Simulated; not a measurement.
Results of a calculation; reference values are marked as such.
Successive ionisation energies (eV) of one element, from differences of total energies of ions in their ground configurations, starting at charge 22: 657.75, 690.05, 783.61, 834.68, 886.86, 940.11, 994.40, 1049.7, 1106.0, 1177.8, 1237.1, 1297.3, 1358.6, 1420.8, 1483.9, 1547.9, 1876.3, 1937.3, 1998.7, 2060.4, 2122.4, 2201.0. Level of theory: scalar-relativistic Kohn-Sham, exchange-only LDA, spin-polarised, spherical densities, point nucleus; open shells are filled with parallel spins first (spin-orbit coupling, left out, can overturn this in heavy ions) (a radial shooting solver on a logarithmic mesh with Libxc functionals). Which element is it?

Answer. Polonium (Z = 84). The first species listed is Po22+ in [Kr] 4d10 4f14 5s2, the last Po43+ in [Kr] 4d5.

Time and hardware: 23 timed runs behind this took 0.2 to 0.27 s of wall time each (median 0.23 s), on one thread (processor not recorded).
